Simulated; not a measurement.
Computed with PBE-D3(BJ)/def2-SVPD // PBE-D3(BJ)/def2-SVP run with an electronic-structure code. Gas-phase values, no solvent.  In the def2 sets, heavy atoms carry core potentials.

Reference species: RuB9- wheel (charge -1, multiplicity 1; the boron ring is puckered in this run, not planar).

```
Item                                                             Value
------------------------------------------------------------  --------
coordination number                                                  9
HOMO                                                          -1.54 eV
mean distance from the central atom to its bonded neighbours   2.257 Å
```

On going to the RhB18- drum (charge -1, multiplicity 1): the coordination number rises by 9; the HOMO rises by 0.30 eV; the mean distance from the central atom to its bonded neighbours goes up by 0.219 Å.
